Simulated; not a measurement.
# Relative stability

The two ends of one reaction step of CH3BBrClO, closed shell (PBE0-D4/def2-TZVP).

A:

B1  (-1.099, -0.337, -0.032)
Br2  (2.542, -0.641, 1.592)
O3  (-1.592, 0.410, -1.006)
C4  (-0.127, 0.612, -0.699)
H5  (1.310, -0.412, 0.908)
Cl6  (-1.627, -1.540, 1.065)
H7  (0.080, 1.603, -0.306)
H8  (0.514, 0.305, -1.521)
(Å)

B:

```xyz
8
angstrom
B 0.0199 -1.1478 0.5389
Br 0.7426 -2.9180 0.6534
O 0.5211 -0.3266 -0.3800
C 0.0750 1.0091 -0.5696
H 0.2283 1.5974 0.3366
Cl -1.2668 -0.6679 1.6375
H -0.9838 1.0267 -0.8333
H 0.6639 1.4272 -1.3837
```

Basis: def2-TZVPP; cores frozen in the correlated methods. Filled d shells of the heavier atoms are correlated. The def2 sets are not built for correlating such inner shells, so the correlated values are less sure here. B3LYP uses VWN-RPA correlation.

Which structure is lower at CCSD(T), and by how much? (Judge from chemistry; the value comes from the calculation.)

Computed: B, by 237.6 kJ/mol (electronic energy, against the other). By their contacts, A is a complex of CH₂BClO ([Cl][B]1[CH2][O]1) + HBr and B is CH₃BBrClO ([CH3][O][B]([Cl])[Br]).

All methods give the same order:

| method | E(B) − E(A) (kJ/mol) |
| --- | --- |
| SPW92 | -243.5 |
| PBE-D4 | -224.7 |
| BLYP-D4 | -224.3 |
| r2SCAN-D4 | -236.9 |
| B97M-V | -230.7 |
| PBE0-D4 | -239.4 |
| B3LYP-D4 | -236.7 |
| r2SCAN0-D4 | -247.0 |
| BHLYP-D4 | -254.7 |
| CAM-B3LYP-D4 | -241.2 |
| wB97X-V | -240.0 |
| wB97M-V | -238.2 |
| B2PLYP | -236.3 |
| PBE-QIDH | -248.3 |
| RPA on PBE | -229.5 |
| HF | -258.8 |
| MP2 | -242.2 |
| CCSD | -240.8 |
| CCSD(T) | -237.6 |

T1 diagnostic: at most 0.012.

Labels in which every atom is bracketed show which atoms are joined, not bond orders.

For scale, one of the runs: CCSD(T)/def2-TZVPP, 225 basis functions, launched by `dft run in.yaml --threads 8 --pin off --events-out ev --progress --plain --max-ram 19148MiB`. Time: 21 s of wall clock on 8 CPU threads of an Intel Xeon 6975P-C; the host was shared. Peak host memory: 4 GiB.
